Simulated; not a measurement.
Values are calculated unless marked as measured or tabulated.
The fermium ion Fm3+, 97 electrons, occupied as [Rn] 5f8.5 7p2.5 (fractional occupations, a model configuration). Code: a radial shooting solver on a logarithmic mesh with Libxc functionals. Model: Dirac Kohn-Sham, PBE, spin-unpolarised, spherical densities, point nucleus; open shells fill j = l - 1/2 first. Some entries of the table are withheld. Estimate them.

orbital,occ.,eigenvalue (eV),<1/r> (bohr^-1)
1s1/2,2,-142620.4,145.0
2s1/2,2,-27559.66,37.36
2p1/2,2,-26627.43,37.15
2p3/2,4,-20771.36,25.12
3s1/2,2,(1),13.41
3p1/2,2,-6755.344,13.27
3p3/2,4,-5376.442,10.07
3d3/2,4,-4740.926,9.976
3d5/2,6,-4476.596,9.395
4s1/2,2,(2),5.744
4p1/2,2,-1759.644,5.619
4p3/2,4,-1385.207,4.524
4d3/2,4,-1087.538,4.352
4d5/2,6,-1021.211,4.147
4f5/2,6,-629.0909,3.909
4f7/2,8,-610.6628,3.832
5s1/2,2,-489.8074,(3)
5p1/2,2,-410.3825,2.491
5p3/2,4,-312.9651,2.074
5d3/2,4,-198.1382,1.861
5d5/2,6,-183.5834,1.781
6s1/2,2,-106.9348,1.129
6p1/2,2,-81.6716,1.022
6p3/2,4,-63.4959,0.8536
5f5/2,6,-55.9572,1.338
5f7/2,2.5,-53.6052,1.306
7p1/2,2,-24.5358,0.4189
7p3/2,0.5,-21.2421,0.3698

Answer. 
(1) 3s1/2 eigenvalue (eV): -7175.523
(2) 4s1/2 eigenvalue (eV): -1952.792
(3) 5s1/2 <1/r> (bohr^-1): 2.607

Cost: the calculation behind this took 0.29 s (wall time) on one thread (processor not recorded).
